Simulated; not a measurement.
Reactions of `CSCB(N)F`.

Calculated with an electronic-structure code (gas phase, PBE0-D4/def2-TZVP geometries, no zero-point term in ΔE). CBS: MP2 limit from def2 TZ/QZ plus the TZ coupled-cluster correction, frozen cores. This one scheme is used for every species. DFT in def2-TZVPP. B3LYP here is the variant with VWN-RPA as its local correlation; programs differ in this. For Ge outer-core shells are correlated without core-valence functions, which leaves a few kJ/mol of doubt a bond. Scalar relativity is left out up to krypton. One conformer a species, not always the lowest.

```json
{"reaction": "`CSCB(N)F` + `C[SiH2]F` → `C[SiH2]B(N)F` + `CSCF`", "PBE0-D4 (kcal/mol)": "56.0", "B3LYP-D4 (kcal/mol)": "57.5", "MP2/CBS(def2) (kcal/mol)": "64.3", "ωB97X-V (kcal/mol)": "57.4"}
{"reaction": "`CSCB(N)F` + `[OH][GeH3]` → `NB(F)[O][GeH3]` + `CSC`", "PBE0-D4 (kcal/mol)": "-27.5", "B3LYP-D4 (kcal/mol)": "-29.1", "MP2/CBS(def2) (kcal/mol)": "-28.0", "ωB97X-V (kcal/mol)": "-28.5"}
{"reaction": "`CSCB(N)F` + CH₃OH → `COCSC` + `NBF`", "PBE0-D4 (kcal/mol)": "15.9", "B3LYP-D4 (kcal/mol)": "14.3", "MP2/CBS(def2) (kcal/mol)": "17.0", "ωB97X-V (kcal/mol)": "14.9"}
{"reaction": "`CSCB(N)F` + `CSC` → `CSB(N)F` + `CCSC`", "PBE0-D4 (kcal/mol)": "-12.8", "B3LYP-D4 (kcal/mol)": "-12.6", "MP2/CBS(def2) (kcal/mol)": "-13.1", "ωB97X-V (kcal/mol)": "-12.5"}
```

Task: Give the CCSD(T)/CBS values in the same order. (Estimate.)

Result: Computed: 60.7, -28.3, 16.3, -12.6 kcal/mol.

Largest T1 diagnostic: 0.012, for `C[SiH2]B(N)F`.

Wall-clock times of runs on species here (6 to 13 atoms): PBE0-D4/def2-TZVPP single point (12 runs), 0.4 to 6 s each on 2 to 4 threads, plus one NVIDIA H100 GPU for one of the runs; PBE0-D4/def2-TZVP vibrational analysis (9 runs), 11 s to 3.2 min each on 2 to 4 threads. They ran on various AMD EPYC, Arm Neoverse and Intel Xeon processors (where recorded). Some hosts and some GPUs were shared with other jobs. The program was a development build.
